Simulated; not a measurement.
`[BH2][SnH2][NH2]` + `CCl` → `[BH2][SnH2][CH2]Cl` + NH₃ at 500 K and 1 bar (formal exchange of groups at the Sn–N bond).

Program: an electronic-structure code. Geometries: PBE0-D4/def2-TZVP. ΔE: electronic, gas phase. CCSD(T)/CBS adds triple-zeta CCSD(T) − MP2 to the extrapolated MP2 energy (def2 sets, frozen cores). This one scheme is used for every species. Elements past krypton have def2 core potentials. For Sn outer-core shells are correlated without core-valence functions, which leaves a few kJ/mol of doubt a bond. Each species was taken in one conformer, which may not be the lowest. Close contacts that the SMILES don't draw, and that count in the energies: Cl···B 2.10 Å in `[BH2][SnH2][CH2]Cl`.

| species | CCSD(T)/CBS energy (Eh) | H − E (kJ/mol) | S (J/(mol·K)) |
| --- | --- | --- | --- |
| `[BH2][SnH2][NH2]` | -297.08243 | 196.2 | 394.4 |
| `CCl` | -499.63220 | 119.3 | 258.4 |
| `[BH2][SnH2][CH2]Cl` | -740.20596 | 209.8 | 410.6 |
| NH₃ | -56.50880 | 108.2 | 211.8 |

H − E and S are ideal-gas, rigid-rotor, harmonic terms from PBE0-D4/def2-TZVP, for one conformer and one mirror image of each species. 1 Eh = 2625.50 kJ/mol, R = 8.31446 J/(mol·K).

**Question.** By hand: ΔE, ΔH, ΔS and ΔG.

**Answer.** ΔE = (-740.20596) + (-56.50880) − (-297.08243) − (-499.63220) = -0.00013 Eh = -0.3 kJ/mol. Δ(H − E) = 209.8 + 108.2 − 196.2 − 119.3 = 2.5, so ΔH = 2.2 kJ/mol. ΔS = 410.6 + 211.8 − 394.4 − 258.4 = -30.4 J/(mol·K). ΔG = 2.2 − 500 × (-30.4)/1000 = 17.4 kJ/mol.

**Question.** By hand: the equilibrium constant, and the temperature at which ΔG would vanish if ΔH and ΔS stayed fixed.

**Answer.** log₁₀ K = −ΔG/(RT ln 10) = -1.8. ΔH and −TΔS have one sign here, so there is no such temperature. One of them is within its doubt of zero, so this could turn.

TΔS isn't small against ΔH here. A doubt of 5 kJ/mol in ΔE shifts log₁₀ K by 0.5 here. Other conformers and mirror images would add mixing entropy, several J/(mol·K) or more a flexible species. Modes under 60 cm⁻¹, often nearly free rotors, make the harmonic entropy too high. These are equilibria of isolated gas molecules and say nothing of rates. Largest T1 diagnostic: 0.013 (customary marks: 0.02 for closed shells, 0.045 for open ones).

Wall-clock times of runs on species here (4 to 10 atoms): PBE0-D4/def2-TZVP relaxation (4 runs), 2.4 to 29 s each; PBE0-D4/def2-TZVP vibrational analysis (4 runs), 7.5 s to 2.2 min each. They ran on 2 to 4 threads of AMD EPYC 7R13 or Arm Neoverse V1 (where recorded). Some hosts were shared, so the times are rough. The program was a development build.
